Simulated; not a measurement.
Reactions of `N[SiH2]OCF`.

Gas-phase electronic energies from the program, PBE0-D4/def2-TZVP geometries. CCSD(T)/CBS is the MP2 limit (def2-TZVPP, def2-QZVPP) plus CCSD(T) − MP2 in def2-TZVPP, frozen cores. This one scheme is used for every species. Functionals use def2-TZVPP. For Ga, Ge, Se outer-core shells are correlated without core-valence functions, which leaves a few kJ/mol of doubt a bond. Scalar relativity is left out up to krypton. Each species was taken in one conformer, which may not be the lowest.

| reaction | r2SCAN-D4 (kcal/mol) | CCSD/CBS(def2) (kcal/mol) | ωB97X-V (kcal/mol) | CCSD(T)/CBS(def2) (kcal/mol) |
| --- | --- | --- | --- | --- |
| `N[SiH2]OCF` + `N[Si](O)(F)F` → `N[SiH](F)OCF` + `N[SiH](O)F` | -0.8 | -0.9 | -1.1 | -1.0 |
| `N[SiH2]OCF` → `NC(O)[SiH2]F` | 11.0 | 10.4 | 11.1 | 9.9 |
| `N[SiH2]OCF` + `[NH2][GeH2][NH2]` → `N[SiH2][NH][GeH2][NH2]` + `OCF` | 6.9 | 6.7 | 6.8 | 6.3 |
| `N[SiH2]OCF` + `[OH][GaH2]` → `O[SiH2]OCF` + `[NH2][GaH2]` | -6.2 | -7.3 | -6.1 | -7.1 |
| `N[SiH2]OCF` → `NC(O)(F)[SiH3]` | 47.9 | 51.3 | 48.0 | 50.2 |
| `N[SiH2]OCF` → `NCO[SiH2]F` | -22.4 | -23.6 | -22.1 | -23.6 |
| `N[SiH2]OCF` + `[SiH3][SiH2][CH2][GaH2]` → `N[SiH2][CH2][GaH2]` + `FCO[SiH2][SiH3]` | 6.3 | 6.3 | 5.9 | 6.4 |
| `N[SiH2]OCF` + `C[SeH]` → `C[Se][SiH2]N` + `OCF` | 7.4 | 8.3 | 8.6 | 7.6 |
| `N[SiH2]OCF` + `[SiH3]C[SiH2][SeH]` → `N[SiH2][SiH2][SeH]` + `FCOC[SiH3]` | 49.6 | 52.5 | 49.3 | 51.9 |
| `N[SiH2]OCF` + `[SiH3][N]([SiH3])[Ge][Cl]` → `FCO[SiH2]Cl` + `[NH2][Ge][N]([SiH3])[SiH3]` | 6.7 | 6.5 | 6.5 | 6.5 |

Largest T1 diagnostic: 0.015, for `[OH][GaH2]`.

Wall-clock times of runs on species here (5 to 14 atoms): PBE0-D4/def2-TZVPP single point (24 runs), 0.45 to 4.9 s each on 2 to 4 threads, plus one NVIDIA H100 GPU for one of the runs; CCSD(T)/def2-TZVPP single point (24 runs), 2.7 s to 8.5 min each on 2 to 4 threads, plus one NVIDIA H100 GPU for 2 of the runs. They ran on various AMD EPYC, Arm Neoverse and Intel Xeon processors (where recorded). Some hosts and some GPUs were shared with other jobs. The program was a development build.
